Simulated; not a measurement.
The numbers below are computed, except where a source is named.
Tl+, configuration [Hg]. Code: a radial shooting solver on a logarithmic mesh with Libxc functionals. Model: Dirac Kohn-Sham, PBE, spin-unpolarised, spherical densities, finite nucleus; Fermi nuclear charge, rms radius 5.4759 fm.

Spin-orbit splittings of the eigenvalues, e(l+1/2) - e(l-1/2), with zeta = 2 splitting/(2l+1) and mean radii in bohr:

| shell | occ. | splitting (eV) | zeta (eV) | <r> j=l-1/2 | <r> j=l+1/2 |
|---|---|---|---|---|---|
| 2p | 6 | 2065 | 1377 | 0.05589 | 0.06468 |
| 3p | 6 | 459.2 | 306.1 | 0.1674 | 0.1835 |
| 3d | 10 | 98.07 | 39.23 | 0.1595 | 0.1644 |
| 4p | 6 | 111.6 | 74.42 | 0.3931 | 0.4274 |
| 4d | 10 | 20.83 | 8.332 | 0.4333 | 0.4445 |
| 4f | 14 | 4.599 | 1.314 | 0.4645 | 0.4710 |
| 5p | 6 | 20.20 | 13.47 | 0.9420 | 1.036 |
| 5d | 10 | 2.208 | 0.8830 | 1.352 | 1.406 |

Time and hardware: the run behind this took 0.18 s of wall time on one thread (processor not recorded).
